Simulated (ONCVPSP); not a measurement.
# PBEsol ONCV dataset for At (Z = 85), scalar-relativistic all-electron reference.

Input for ONCVPSP 4.0.1:

```
# ATOM AND REFERENCE CONFIGURATION
# atsym  z   nc   nv     iexc    psfile
  At 85.00   10    5  -116133      upf
#
#   n    l    f
    1    0    2.00
    2    0    2.00
    2    1    6.00
    3    0    2.00
    3    1    6.00
    3    2   10.00
    4    0    2.00
    4    1    6.00
    4    2   10.00
    4    3   14.00
    5    0    2.00
    5    1    6.00
    5    2   10.00
    6    0    2.00
    6    1    4.00
#
# PSEUDOPOTENTIAL AND OPTIMIZATION
# lmax
    2
#
#   l,   rc,      ep,       ncon, nbas, qcut
    0    1.00    0.00    4    8   11.90
    1    1.50    0.00    4    7   10.90
    2    1.40    0.00    4    9   10.80
#
# LOCAL POTENTIAL
# lloc, lpopt,  rc(5),   dvloc0
    4    5    0.70    0.00
#
# VANDERBILT-KLEINMAN-BYLANDER PROJECTORs
# l, nproj, debl
    0    2    0.50
    1    2    1.50
    2    2    3.00
#
# MODEL CORE CHARGE
# icmod, fcfact, rcfact
    3    1.50    1.45
#
# LOG DERIVATIVE ANALYSIS
# epsh1, epsh2, depsh
   -9.00    5.00    0.04
#
# OUTPUT GRID
# rlmax, drl
    6.00    0.01
#
# TEST CONFIGURATIONS
# ncnf
    4
# nvcnf
#   n    l    f
    5
    5    0    2.00
    5    1    6.00
    5    2   10.00
    6    0    2.00
    6    1    5.00
#
    5
    5    0    2.00
    5    1    6.00
    5    2   10.00
    6    0    2.00
    6    1    3.00
#
    5
    5    0    2.00
    5    1    6.00
    5    2   10.00
    6    0    2.00
    6    1    2.00
#
    5
    5    0    2.00
    5    1    6.00
    5    2    9.00
    6    0    2.00
    6    1    6.00
#
```

Command:

```bash
oncvpsp.x < At.dat > At.out
```

Output (shortened: citation, most of the input echo, consistency checks and plot data are left out):

```
ONCVPSP  (Optimized Norm-Conservinng Vanderbilt PSeudopotential)
scalar-relativistic version 4.0.1

#   n    l    f        energy (Ha)
    1    0    2.00    -3.5250565E+03
    2    0    2.00    -6.3933403E+02
    2    1    6.00    -5.4367486E+02
    3    0    2.00    -1.5623407E+02
    3    1    6.00    -1.2910714E+02
    3    2   10.00    -1.0274511E+02
    4    0    2.00    -3.7037219E+01
    4    1    6.00    -2.8156178E+01
    4    2   10.00    -1.8283993E+01
    4    3   14.00    -7.4810785E+00
    5    0    2.00    -7.1860456E+00
    5    1    6.00    -4.6226990E+00
    5    2   10.00    -1.7849400E+00
    6    0    2.00    -1.0270138E+00
    6    1    4.00    -5.3331150E-01

Reference configufation results
  iterations    26
  all-electron total energy (Ha)   -2.28616049D+04

Begin loop to  construct optimized pseudo wave functions
and semi-local pseudopoentials for all angular momenta

Calculating optimized projector #   1

 for l=   0

    Fraction of norm inside rc  0.815254
    Optimizing pswf for qcut=  11.89 a_B^-1,  ecut=  70.64 Ha
    Residual kinetic energy error=  1.42D-05 Ha
 ERROR pspot:  first pseudo wave function has node,          program will stop
 ERROR pspot: try changing psp parameters for this l
```

The run stopped because the optimised pseudo-wave of the first projector has a node, so the radial equation cannot be inverted for a potential.

The run took about 0.38 s on one core of a shared server CPU.
